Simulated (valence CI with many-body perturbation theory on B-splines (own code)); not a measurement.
## Cn⁶²⁺: E2, M1 decay

Level of theory: relativistic CI+MBPT: four valence electrons over a frozen Dirac-Fock core [Kr] 4d10, a basis of 7 s, 7 p, 7 d, 7 f, 4 g, 2 h functions for each j, with the one-electron correlation potential Σ1, the two-electron term Σ2, the three-electron term Σ3, Breit, model QED; selected CI, second order for the rest, scaled by the run's own slope (own B-spline code, finite nucleus).

No measured spectrum was set against this ion. As an estimate, large intervals hold to a few tenths of a per cent, small ones and those within an open d or f shell to about a per cent. The list stops below the first excitations out of the core. The start configuration was taken from a lighter ion of the sequence.

Lines 51 to 100 of 120 in falling wavelength, among levels below 2715800 cm⁻¹, chosen from the decays that carry over 1 % of a level's rate. Wavelengths and rates use the calculated energies. Electric multipoles are in the length gauge, E1 and E2 with the static RPA response of the core. Weak lines are less certain than strong ones. Lines between different terms over intervals too small for the method are left out, as are lines whose strength nearly cancels. Branching is blank where the lifetime is uncertain.

Levels are named by their leading jj configuration (3d3/2^4 stands for four electrons in 3d with j = 3/2), which in mixed levels can hold well under half, so a name can repeat and another be missing. Letters in brackets count levels of one name in rising energy.

| λ vac (Å) | Upper | Lower | Type | A (s⁻¹) | Branch % |
| --- | --- | --- | --- | --- | --- |
| 309.8 | (4f5/2^2 4f7/2^2) J=7 [a] | (4f5/2^3 4f7/2) J=6 [a] | M1 | 5.80e+05 | 60.0 |
| 309.1 | (4f5/2^2 4f7/2^2) J=4 [b] | (4f5/2^3 4f7/2) J=5 [b] | M1 | 5.95e+04 | 6.5 |
| 308.0 | (4f5/2^2 4f7/2^2) J=8 [a] | (4f5/2^3 4f7/2) J=8 | M1 | 6.00e+05 | 68.0 |
| 307.5 | (4f5/2^3 4f7/2) J=2 [a] | (4f5/2^4) J=2 | M1 | 4.48e+05 | 100.0 |
| 304.2 | (4f5/2^2 4f7/2^2) J=8 [a] | (4f5/2^3 4f7/2) J=7 | M1 | 2.82e+05 | 32.0 |
| 302.3 | (4f5/2^2 4f7/2^2) J=2 [a] | (4f5/2^3 4f7/2) J=3 [b] | M1 | 3.19e+05 | 21.8 |
| 301.9 | (4f5/2^2 4f7/2^2) J=1 [a] | (4f5/2^3 4f7/2) J=2 [b] | M1 | 4.82e+05 | 49.6 |
| 299.7 | (4f5/2^2 4f7/2^2) J=2 [b] | (4f5/2^3 4f7/2) J=2 [b] | M1 | 7.55e+05 | 61.5 |
| 299.6 | (4f5/2^2 4f7/2^2) J=4 [a] | (4f5/2^3 4f7/2) J=3 [a] | M1 | 4.07e+05 | 22.8 |
| 299.6 | (4f5/2^3 4f7/2) J=3 [b] | (4f5/2^4) J=2 | M1 | 9.89e+05 | 95.8 |
| 299.4 | (4f5/2^2 4f7/2^2) J=6 [b] | (4f5/2^3 4f7/2) J=5 [b] | M1 | 2.28e+05 | 41.6 |
| 298.3 | (4f5/2^2 4f7/2^2) J=3 [a] | (4f5/2^3 4f7/2) J=3 [b] | M1 | 5.82e+04 | 4.3 |
| 298.0 | (4f5/2^2 4f7/2^2) J=5 [b] | (4f5/2^3 4f7/2) J=5 [b] | M1 | 3.78e+05 | 57.8 |
| 296.0 | (4f5/2^2 4f7/2^2) J=4 [c] | (4f5/2^3 4f7/2) J=5 [b] | M1 | 2.95e+04 | 2.2 |
| 290.9 | (4f5/2^2 4f7/2^2) J=2 [a] | (4f5/2^3 4f7/2) J=3 [a] | M1 | 2.65e+05 | 18.1 |
| 290.8 | (4f5/2^2 4f7/2^2) J=3 [a] | (4f5/2^3 4f7/2) J=2 [a] | M1 | 7.79e+05 | 56.9 |
| 290.8 | (4f5/2^2 4f7/2^2) J=5 [a] | (4f5/2^3 4f7/2) J=6 [a] | M1 | 4.80e+04 | 3.5 |
| 289.1 | (4f5/2^2 4f7/2^2) J=6 [a] | (4f5/2^3 4f7/2) J=5 [a] | M1 | 1.67e+06 | 91.2 |
| 287.7 | (4f5/2^3 4f7/2) J=4 [a] | (4f5/2^4) J=4 | M1 | 7.84e+05 | 99.9 |
| 287.1 | (4f5/2^2 4f7/2^2) J=3 [a] | (4f5/2^3 4f7/2) J=3 [a] | M1 | 3.96e+05 | 29.0 |
| 285.9 | (4f5/2^2 4f7/2^2) J=2 [b] | (4f5/2^3 4f7/2) J=3 [b] | M1 | 1.11e+05 | 9.0 |
| 285.8 | (4f5/2^3 4f7/2) J=2 [b] | (4f5/2^4) J=2 | M1 | 1.57e+05 | 99.7 |
| 279.1 | (4f5/2^2 4f7/2^2) J=2 [b] | (4f5/2^3 4f7/2) J=2 [a] | M1 | 3.56e+05 | 29.0 |
| 278.6 | (4f5/2^2 4f7/2^2) J=2 [c] | (4f5/2^3 4f7/2) J=2 [b] | M1 | 9.13e+04 | 6.9 |
| 278.0 | (4f5/2^2 4f7/2^2) J=2 [a] | (4f5/2^3 4f7/2) J=1 [a] | M1 | 8.63e+05 | 58.9 |
| 276.6 | (4f5/2^2 4f7/2^2) J=4 [b] | (4f5/2^3 4f7/2) J=3 [b] | M1 | 4.32e+05 | 47.2 |
| 276.6 | (4f5/2^2 4f7/2^2) J=9 | (4f5/2^3 4f7/2) J=8 | M1 | 6.16e+05 | 100.0 |
| 273.2 | (4f5/2^2 4f7/2^2) J=4 [a] | (4f5/2^3 4f7/2) J=4 [a] | M1 | 1.06e+06 | 59.0 |
| 272.7 | (4f5/2^2 4f7/2^2) J=5 [a] | (4f5/2^3 4f7/2) J=4 [a] | M1 | 8.61e+05 | 62.4 |
| 271.7 | (4f5/2^2 4f7/2^2) J=3 [b] | (4f5/2^3 4f7/2) J=2 [b] | M1 | 1.41e+05 | 22.2 |
| 271.3 | (4f5/2^2 4f7/2^2) J=8 [b] | (4f5/2^3 4f7/2) J=8 | M1 | 4.73e+03 | 1.6 |
| 270.0 | (4f5/2^3 4f7/2) J=6 [a] | (4f5/2^4) J=4 | E2 | 5.84e+01 | 2.2 |
| 268.3 | (4f5/2^2 4f7/2^2) J=8 [b] | (4f5/2^3 4f7/2) J=7 | M1 | 2.89e+05 | 97.9 |
| 267.0 | (4f5/2^2 4f7/2^2) J=4 [b] | (4f5/2^3 4f7/2) J=3 [a] | M1 | 1.97e+05 | 21.5 |
| 266.6 | (4f5/2^2 4f7/2^2) J=2 [c] | (4f5/2^3 4f7/2) J=3 [b] | M1 | 2.50e+05 | 19.0 |
| 266.1 | (4f5/2^2 4f7/2^2) J=4 [c] | (4f5/2^3 4f7/2) J=3 [b] | M1 | 9.94e+05 | 73.6 |
| 265.8 | (4f5/2^2 4f7/2^2) J=1 [a] | (4f5/2^3 4f7/2) J=1 [a] | M1 | 4.86e+05 | 50.0 |
| 263.3 | (4f5/2^3 4f7/2) J=3 [a] | (4f5/2^4) J=4 | M1 | 2.97e+05 | 92.8 |
| 262.8 | (4f5/2^2 4f7/2^2) J=3 [a] | (4f5/2^3 4f7/2) J=4 [a] | M1 | 5.79e+04 | 4.2 |
| 260.7 | (4f5/2^2 4f7/2^2) J=2 [c] | (4f5/2^3 4f7/2) J=2 [a] | M1 | 3.95e+05 | 30.1 |
| 260.3 | (4f5/2^2 4f7/2^2) J=3 [b] | (4f5/2^3 4f7/2) J=3 [b] | M1 | 1.14e+05 | 17.9 |
| 257.7 | (4f5/2^2 4f7/2^2) J=2 [c] | (4f5/2^3 4f7/2) J=3 [a] | M1 | 4.07e+05 | 30.9 |
| 257.5 | (4f5/2^2 4f7/2^2) J=6 [b] | (4f5/2^3 4f7/2) J=7 | M1 | 2.06e+04 | 3.8 |
| 257.2 | (4f5/2^2 4f7/2^2) J=4 [c] | (4f5/2^3 4f7/2) J=3 [a] | M1 | 1.04e+05 | 7.7 |
| 254.7 | (4f5/2^2 4f7/2^2) J=3 [b] | (4f5/2^3 4f7/2) J=2 [a] | M1 | 1.39e+05 | 21.8 |
| 254.6 | (4f5/2^3 4f7/2) J=3 [b] | (4f5/2^4) J=4 | M1 | 4.35e+04 | 4.2 |
| 253.5 | (4f5/2^2 4f7/2^2) J=6 [b] | (4f5/2^3 4f7/2) J=6 [a] | M1 | 2.61e+05 | 47.7 |
| 252.5 | (4f5/2^2 4f7/2^2) J=5 [b] | (4f5/2^3 4f7/2) J=6 [a] | M1 | 2.25e+05 | 34.5 |
| 252.1 | (4f5/2^2 4f7/2^2) J=7 [b] | (4f5/2^3 4f7/2) J=8 | M1 | 1.85e+05 |  |
| 251.8 | (4f5/2^2 4f7/2^2) J=3 [b] | (4f5/2^3 4f7/2) J=3 [a] | M1 | 3.84e+04 | 6.0 |

The run behind this took 92 s of wall time on one thread of Intel Xeon at 2.3 GHz. The host was shared with other jobs, which can slow a run.
